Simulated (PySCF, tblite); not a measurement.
A set of runs on `[GeH3][C@H](COC)[CH2]` [radical]; the geometry of each is named by its level. Settings lines and outputs come from a driver script.

Species: C4H11GeO (doublet state).
Numbering: `[CH2:1][C@H:2]([GeH3:3])[CH2:4][O:5][CH3:6]` (hydrogens: H7, H8 on C1; H9 on C2; H10, H11, H12 on Ge3; H13, H14 on C4; H15, H16, H17 on C6)

Step 1: GFN2-xTB geometry optimisation, gas phase (tblite 0.8.0) (from a force-field or distance-geometry start)
```json
{"job": {"kind": "relax", "xc": "GFN2-xTB", "basis": "xTB"}, "charge": 0, "multiplicity": 2}
```
```
step      E/eV     max force
  0    -544.79061    2.661
  1    -545.04470    1.347
  2    -545.16268    0.815
...
117    -545.77423    0.019
118    -545.77428    0.014
119    -545.77431    0.011
120    -545.77433    0.010
121    -545.77434    0.010
```

Energy lowered by 22.7 kcal/mol over 121 steps; largest atomic force 0.010 eV/Å at the end. «max force» is the largest atomic force in eV/Å.

Step 2: GFN2-xTB harmonic vibrations, gas phase (tblite 0.8.0) (on the GFN2-xTB geometry)
```json
{"job": {"kind": "ir", "xc": "GFN2-xTB", "basis": "xTB"}, "charge": 0, "multiplicity": 2}
```
```
(table of modes left out)
```

45 modes from 43 to 3169 cm⁻¹ (unscaled, harmonic); zero-point energy 81.4 kcal/mol; all wavenumbers are real at this level.

Step 3: UKS B3LYP, def2-TZVP with a decontracted core on Ge, pcH-1 on C H O, non-relativistic, mean-field spin-orbit, GIAO (PySCF 2.14.0) (on the GFN2-xTB geometry)
```json
{"job": {"kind": "epr", "basis": "pcH-1"}, "charge": 0, "multiplicity": 2}
```
```
...
E = -2311.26434569 Eh   <S^2> = 0.7544 (exact 0.7500)
g shifts (ppm)      1          2          3
  rmc          -150       -150       -150
  gc             24         30         31
  oz_so       -1800        635        833
  total       -1926        514        714
hyperfine (MHz)  atom isotope    a_iso     a_fc   dipolar eigenvalues
    0   13C      81.13      81.30    -76.19    -75.28    151.48
    1   13C     -32.86     -32.87     -2.22     -0.69      2.90
    2  73Ge     -84.01     -84.58    -10.36      4.54      5.82
    3   13C      33.24      33.25     -2.69     -2.13      4.82
    4   17O       0.50       0.50     -1.72      0.52      1.20
    5   13C       0.05       0.05     -0.36     -0.31      0.68
    6    1H     -59.44     -59.44    -36.64      0.01     36.64
    7    1H     -59.63     -59.64    -36.82      0.18     36.64
    8    1H      36.52      36.51     -4.08     -3.55      7.63
    9    1H      63.15      63.13     -1.84     -0.25      2.08
   10    1H      -3.17      -3.19     -2.91     -1.38      4.30
   11    1H      -4.82      -4.83     -3.04     -1.38      4.42
   12    1H      -0.98      -0.98     -2.84     -2.55      5.39
   13    1H      -1.86      -1.86     -2.54     -1.34      3.89
   14    1H      -0.04      -0.04     -0.95     -0.83      1.78
...
```

⟨S²⟩ 0.754; g_iso 2.0021. rmc, gc and oz_so are the mass-correction, gauge-correction and orbital-Zeeman/spin–orbit parts of the g shift along its three principal axes; a_iso is the isotropic hyperfine coupling and a_fc its Fermi-contact part. The log counts atoms from 0, this text from 1.

CPU time on Arm Neoverse V2, one thread, no GPU (shared host)?

CPU time, step 3: 2.9 min.

Geometry of the electronic-property runs (GFN2-xTB):
```
atom  x, y, z in Å
C1    -0.5535   -1.7317    0.2705
C2    -0.4527   -0.3079    0.5218
Ge3   -2.3416    0.4583    0.4331
C4     0.3982    0.4478   -0.5008
O5     1.7477    0.0537   -0.5381
C6     2.5064    0.4422    0.5784
H7    -0.4998   -2.1029   -0.7346
H8    -0.6097   -2.4362    1.0777
H9    -0.1079   -0.1071    1.5394
H10   -2.4701    1.9438    0.6799
H11   -2.9423    0.1786   -0.9080
H12   -3.2008   -0.2326    1.4456
H13    0.0203    0.2480   -1.5073
H14    0.3287    1.5326   -0.3076
H15    2.4065    1.5186    0.7686
H16    3.5428    0.2127    0.3380
H17    2.2210   -0.1060    1.4829
```

 (This holds for the electronic-property runs.)

One conformer stands for the species.
